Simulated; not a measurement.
A set of 12 reactions (group exchange), with CCSD(T)/CBS values in kJ/mol:

```
                                                                                     reaction      ΔE
             `O[CH]([SiH3])[GeH3]` + `FC1O[SiH2]1` → `F[C@H]1O[Si@H]1[SiH3]` + `O[CH2][GeH3]`   -15.7
                             `O/C(=C\F)[SiH2]F` + `N[SiH2]F` → `N[SiH](F)[SiH2]F` + `O/C=C\F`    24.7
                                        `[SiH3]OC[SiH2]S` + `OCS` → `O[SiH2]S` + `[SiH3]OCCS`  -179.0
                                                              `CB(C)F` + BH₃ → `BB(C)F` + CH₄    25.9
                    `C[CH2][GeH]([OH])[OH]` + `CC(C)CCl` → `[OH][GeH]([OH])[Cl]` + `CCCC(C)C`  -105.0
                                            `COCBF` + `CN[SiH](C)N` → `C[SiH](N)BF` + `CNCOC`   131.0
                    `[AlH2][SiH2][SiH2][GaH2]` + SiH₄ → `[SiH3][GaH2]` + `[AlH2][SiH2][SiH3]`    15.0
             `FC(F)=[CH][GeH3]` + `NN([SiH3])[SiH3]` → `[SiH3][N]([SiH3])[GeH3]` + `NC=C(F)F`  -133.0
                                              `C=CN[SiH2]S` + `COCO` → `OCO[SiH2]S` + `C=CNC`   -50.3
`[CH3][Ge]([CH3])([CH3])[CH3]` + `N#CC1C=CCC1` → `[CH3][Ge]([CH3])([CH3])[C]#N` + `CC1C=CCC1`   -22.8
                                                      `CCSC=S` + `CCCl` → `CCC(C)Cl` + `S=CS`   -12.0
                                          `N=C[SiH2]N` + `C[SiH3]` → `N=CC[SiH3]` + `N[SiH3]`    17.8
```

Program: an electronic-structure code. Geometries: PBE0-D4/def2-TZVP. ΔE: electronic, gas phase. CBS: MP2 limit from def2 TZ/QZ plus the TZ coupled-cluster correction, frozen cores. This one scheme is used for every species. Double bonds are as drawn, so ΔE can hold a change between cis and trans. Functionals use def2-TZVPP. For Ga, Ge outer-core shells are correlated without core-valence functions, which leaves a few kJ/mol of doubt a bond. Scalar relativity is left out up to krypton. One conformer a species, not always the lowest.

Task: Give the mean, mean absolute and largest difference (level minus CCSD(T)/CBS, kJ/mol) for: PBE-D4, r2SCAN-D4, PBE0-D4, ωB97X-V, ωB97M-V, PBE, PBE0, HF/def2-TZVPP, SCS-MP2/def2-TZVPP, CCSD(T)/def2-TZVPP, MP2/def2-QZVPP, SCS-MP2/def2-QZVPP, MP2/CBS(def2), CCSD/CBS(def2). (Best estimate.)

Result: The calculation gave: 
| level | mean | mean absolute | largest |
| --- | --- | --- | --- |
| PBE-D4 | -0.5 | 8.6 | 18.7 |
| r2SCAN-D4 | -0.5 | 3.8 | -6.6 |
| PBE0-D4 | -1.2 | 5.9 | 11.7 |
| ωB97X-V | -0.7 | 3.6 | 8.4 |
| ωB97M-V | 1.4 | 3.0 | 7.3 |
| PBE | -0.6 | 9.4 | 16.8 |
| PBE0 | -1.3 | 6.5 | -12.9 |
| HF/def2-TZVPP | -1.9 | 4.9 | -13.3 |
| SCS-MP2/def2-TZVPP | 0.6 | 2.8 | 8.0 |
| CCSD(T)/def2-TZVPP | -0.3 | 1.7 | -3.3 |
| MP2/def2-QZVPP | 0.9 | 4.1 | 7.9 |
| SCS-MP2/def2-QZVPP | 0.6 | 3.0 | 7.1 |
| MP2/CBS(def2) | 1.1 | 4.2 | 7.9 |
| CCSD/CBS(def2) | -0.4 | 0.8 | 2.3 |

The largest T1 diagnostic in the set is 0.018, for `S=CS` (customary mark 0.02).

CCSD(T)/CBS is a level of theory with its own doubt, and the functionals carry their triple-zeta basis error, so these figures describe this set and don't rank the functionals.

Wall-clock times of runs on species here (4 to 20 atoms): PBE-D4/def2-TZVPP single point (48 runs), 0.3 to 8.6 s each on 2 to 4 threads, plus one NVIDIA H100 GPU for 5 of the runs; r2SCAN-D4/def2-TZVPP single point (48 runs), 0.6 to 14 s each on 2 to 4 threads, plus one NVIDIA H100 GPU for 5 of the runs; wB97X-V/def2-TZVPP single point (48 runs), 0.75 to 24 s each on 2 to 4 threads, plus one NVIDIA H100 GPU for 5 of the runs; wB97M-V/def2-TZVPP single point (48 runs), 0.9 to 36 s each on 2 to 4 threads, plus one NVIDIA H100 GPU for 5 of the runs; PBE0-D4/def2-TZVP relaxation (48 runs), 0.85 s to 3.2 min each on 2 to 4 threads, plus one NVIDIA H100 GPU for 6 of the runs; PBE0-D4/def2-TZVP vibrational analysis (34 runs), 1.7 s to 6 min each on 2 to 4 threads, plus one NVIDIA H100 GPU for 3 of the runs. They ran on various AMD EPYC, Arm Neoverse and Intel Xeon processors (where recorded). Some hosts and some GPUs were shared, so the times are rough. The program was a development build.
